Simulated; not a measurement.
Species: Ra25+. Configuration: [Kr] 4d10 4f14 5s2 5p1.

Calculated with a radial shooting solver on a logarithmic mesh with Libxc functionals: Dirac Kohn-Sham, BLYP, spin-unpolarised, spherical densities, finite nucleus; open shells fill j = l - 1/2 first; Fermi nuclear charge, rms radius 5.7211 fm.

Energy parts (eV):
part                       energy
total                  -674431.19
kinetic                 808168.18
electron-nucleus      -1683856.58
Hartree                 212648.28
exchange-correlation    -11391.07

Orbitals (lengths in bohr, moments of r in powers of bohr; r(max) is where P^2 peaks; r(90%) holds 90 % of the orbital's charge):
orbital  occ.  eigenvalue (eV)       <r^4>    r(max)  r(90%)  small-component weight
1s1/2       2        -104566.4   2.477e-07  0.008784  0.0269                1.15e-01
2s1/2       2        -19725.81  0.00003432   0.05189  0.0953                2.68e-02
2p1/2       2        -19034.42  0.00001984   0.03742  0.0828                2.70e-02
2p3/2       4        -15956.50  0.00003501   0.04584  0.0957                2.32e-02
3s1/2       2        -5361.396    0.001221    0.1461   0.232                9.17e-03
3p1/2       2        -5044.436    0.001042    0.1355   0.223                9.13e-03
3p3/2       4        -4342.142    0.001577    0.1523   0.247                8.02e-03
3d3/2       4        -3827.231    0.001009    0.1175   0.222                7.91e-03
3d5/2       6        -3681.243    0.001139    0.1220   0.229                7.63e-03
4s1/2       2        -1772.215     0.02486    0.3255   0.489                3.30e-03
4p1/2       2        -1630.372     0.02544    0.3216   0.493                3.21e-03
4p3/2       4        -1448.677     0.03683    0.3544   0.541                2.79e-03
4d3/2       4        -1218.678     0.03879    0.3425   0.550                2.59e-03
4d5/2       6        -1184.422     0.04294    0.3520   0.565                2.49e-03
4f5/2       6        -882.9218     0.04473    0.3013   0.573                2.17e-03
4f7/2       8        -874.1106     0.04682    0.3054   0.580                2.13e-03
5s1/2       2        -798.6815      0.3493    0.6602   0.942                1.22e-03
5p1/2       1        -740.4141      0.3937    0.6753   0.972                1.16e-03
5p3/2       0        -687.3492      0.5241    0.7313    1.04                1.05e-03

The highest occupied level is 5p1/2 at -740.41 eV. Summed over all electrons, <r^2> = 7.154 bohr^2, which gives a Langevin (diamagnetic) susceptibility term of -5.67 x 10^-6 cm^3/mol. The electron density at the nucleus is 4.437e+06 e/bohr^3.

Timing: the run behind this took 0.11 s of wall time on one thread (processor not recorded).
